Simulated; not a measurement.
Values are calculated unless marked as measured or tabulated.
Q: These are the eigenvalues of the occupied orbitals of an atom or ion with whole-number occupations (eV). Code: a radial shooting solver on a logarithmic mesh with Libxc functionals. Model: scalar-relativistic Kohn-Sham, r2SCAN, spin-polarised, spherical densities, finite nucleus; meta-GGA in the generalised Kohn-Sham scheme; Fermi nuclear charge, rms radius of each element as measured or else 0.836 A^(1/3) + 0.57 fm.

| orbital | eigenvalue |
|---|---|
| 1s down | -157880.9 |
| 1s up | -157880.9 |
| 2s up | -31125.08 |
| 2s down | -31125.07 |
| 2p up | -24537.09 |
| 2p down | -24537.08 |
| 3s up | -8228.801 |
| 3s down | -8228.229 |
| 3p up | -6444.044 |
| 3p down | -6443.417 |
| 3d up | -5180.582 |
| 3d down | -5180.096 |
| 4s up | -2305.022 |
| 4s down | -2304.767 |
| 4p up | -1723.877 |
| 4p down | -1723.738 |
| 4d up | -1239.971 |
| 4d down | -1239.777 |
| 4f up | -764.4161 |
| 4f down | -763.9531 |
| 5s up | -602.6686 |
| 5s down | -601.2446 |
| 5p up | -415.1123 |
| 5p down | -413.2050 |
| 5d up | -245.0654 |
| 5d down | -242.9298 |
| 6s up | -145.3669 |
| 6s down | -144.0320 |
| 6p up | -96.7091 |
| 6p down | -95.8453 |
| 5f up | -87.4885 |
| 5f down | -85.4767 |
| 6f up | -27.0664 |

Which element is it, and in what charge state? The configuration may be excited. Open shells, if any, are filled with parallel spins first.

A: Z = 104, rutherfordium, charge +5: Rf5+ in [Rn] 5f12 6f1. The list shows which subshells hold electrons but not how many an open one holds; the 1s level, -5802 hartree, gives Z - s = 107.7 by -(Z - s)^2/2, which with screening and relativity narrows Z to a few neighbours, and the depths of the outer levels then fix element, charge and occupations together.

Timing: the calculation behind this needed 0.41 s of wall time on one thread (processor not recorded).
